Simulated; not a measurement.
Polarisability of the hassium ion Hs+, [Rn] 5f14 6d5 7s2, at imaginary frequency. Method: scalar-relativistic Kohn-Sham, LDA (Slater exchange, VWN5 correlation), spin-polarised, spherical densities, finite nucleus; open shells are filled with parallel spins first (spin-orbit coupling, left out, can overturn this in heavy ions); Fermi nuclear charge, rms radius 5.97 fm (estimated from 0.836 A^(1/3) + 0.57 fm); computed with a radial shooting solver on a logarithmic mesh with Libxc functionals. Response by self-consistent Sternheimer equations with the Hartree and adiabatic LDA kernel, the relativistic mass of each level held fixed and spin-orbit coupling left out.

w (hartree),alpha1(iw) (bohr^3)
0.00266,27.97
0.0143,27.94
0.0360,27.76
0.0697,27.21
0.118,25.92
0.186,23.53
0.280,19.96
0.413,15.68
0.605,11.44
0.892,7.776
1.35,4.910
2.12,2.828
3.59,1.426
6.94,0.5651
17.5,0.1298

Static values: alpha1 = 27.97 bohr^3 (4.145 angstrom^3; uncoupled 55.09). C6 = 300.6, triple-dipole C9 = 5772 atomic units. One-pole (London) frequency 4 C6 / (3 alpha1^2) = 0.512 hartree, against 0.540 for minus the highest occupied eigenvalue.

Timing: the run behind this took 2.1 s on one thread (processor not recorded).
